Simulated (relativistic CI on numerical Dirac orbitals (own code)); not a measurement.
## Level scheme of Mt25+

These numbers are calculated, not measured: Dirac-Coulomb-Breit CI, orbitals from a KLI potential per configuration, QED by a radiative potential, unscaled Slater integrals (own radial code, finite nucleus).

Configuration list (outside the closed core [Xe] 4f14): 5d10 5f4 6s2, 5d10 5f5 6s, 5d10 5f4 6s 6p, 5d10 5f3 6s2 6p, 5d10 5f3 6s2 5g, 5d9 5f5 6s2, 5d10 5f3 6s2 6d, 5d10 5f3 6s2 7s, 5d10 5f3 6s2 7d, 5d10 5f2 6s2 6p2, 5d10 5f2 6s 6p3, 5d10 5f 6s2 6p3, 5d10 5f 6s2 5g 6p2, 5d10 5f 6s2 6p2 6d. Double excitations out of closed p, d and f shells are left out; levels of such configurations are missing from the list, as are those of other unlisted configurations, and high levels can miss mixing partners.

The lowest level is 5d10 5f4 6s2 5I_4, with 51 % of that term; Hund's rules for 5d10 5f4 6s2 give 5I with J = 4, in agreement.

```csv
No.,Configuration,Term,J,E (cm⁻¹),%,Next component (%),Landé g,Lifetime (s)
1,5d10 5f4 6s2,5I,4,0.0,51,34 3H,0.734,
2,5d10 5f4 6s2,3F,2,21747.0,35,18 3D,0.868,5.36e+01
3,5d10 5f4 6s2,5I,5,38280.2,76,20 3H,0.933,4.28e-04
4,5d10 5f5 6s,5G°,2,40147.2,38,38 7H°,0.340,2.99e-03
5,5d10 5f5 6s,5G°,3,50167.4,25,24 7H°,0.983,
6,5d10 5f4 6s2,5I,4,52676.8,29,23 3G,0.972,4.59e-04
7,5d10 5f4 6s2,5F,1,55250.5,64,31 3D,0.223,1.11e-03
8,5d10 5f4 6s2,5I,6,55908.6,46,35 3K,0.990,5.50e-03
9,5d10 5f4 6s2,3K,7,61903.6,37,31 3L,1.006,2.24e-01
10,5d10 5f4 6s2,3G,3,61918.1,39,33 5F,1.006,6.73e-04
11,5d10 5f4 6s2,5G,2,63422.7,43,15 3F,0.736,
12,5d10 5f4 6s2,3M,8,65617.1,29,25 3K,1.017,1.83e+00
13,5d10 5f4 6s2,3P,0,65684.2,55,36 5D,,3.21e-01
14,5d10 5f4 6s2,5G,3,65688.3,45,25 3F,1.029,3.80e-04
15,5d10 5f4 6s2,3P,2,70344.3,31,28 5S,1.401,
16,5d10 5f5 6s,7H°,4,77271.8,53,24 5G°,1.104,4.48e-04
17,5d10 5f4 6s2,3G,5,78420.9,27,20 3I,1.088,1.83e-03
18,5d10 5f5 6s,7H°,3,79193.0,41,10 7F°,1.065,1.53e-04
19,5d10 5f5 6s,7F°,2,79639.8,34,20 5F°,1.104,4.30e-04
20,5d10 5f5 6s,7F°,1,82043.9,51,22 5F°,1.131,1.60e-04
21,5d10 5f5 6s,7F°,0,84962.8,61,28 5D°,,1.54e-04
22,5d10 5f4 6s2,5F,4,88608.8,29,21 3F,1.165,1.75e-03
23,5d10 5f4 6s2,5I,6,91090.4,46,41 3K,0.979,2.04e-04
24,5d10 5f5 6s,7H°,5,92969.2,54,12 5I°,1.143,1.29e-04
25,5d10 5f5 6s,5H°,3,98852.8,30,28 3G°,0.927,4.07e-05
26,5d10 5f4 6s2,5D,1,99541.8,68,32 3P,1.497,4.99e-04
27,5d10 5f4 6s2,5I,7,99585.6,53,39 3L,1.046,3.77e-04
28,5d10 5f5 6s,7F°,4,100835.2,35,17 5F°,1.280,7.41e-05
29,5d10 5f5 6s,7H°,6,101220.0,35,22 5I°,1.135,7.22e-05
30,5d10 5f4 6s2,5G,4,102858.3,25,20 3F,1.131,6.78e-04
```

Energies count from the lowest computed level; ° marks odd parity; lifetimes are radiative, by E1, M1, E2, M2, E3 decay to levels of this space only; some are left blank where a channel outside the calculation adds to the decay or the decay crosses a small, uncertain gap.

The mean weight of the leading LS term, summed over parents, in these 30 levels is 43 %, and that of the leading jj configuration (from the same eigenvectors) 82 %, so jj coupling describes them better and the LS labels are nominal.

At this charge transitions that keep the count of f electrons are usually good to a few per cent. Terms inside the open d or f shell come out 10 to 20 % too wide with unscaled integrals. Levels that differ in their count of f electrons can be misplaced by several ten thousand cm⁻¹, since the correlation energy of f electrons is missing or only estimated; rates across such gaps can be off by orders of magnitude.

LS names give the leading component of a level, which can be under half, so a name can repeat, a term be missing and a line seem to break the LS rules.

The run behind this needed 10 s on one thread of AMD EPYC 7R43 (Zen 3). The host was shared, so the time is rough.
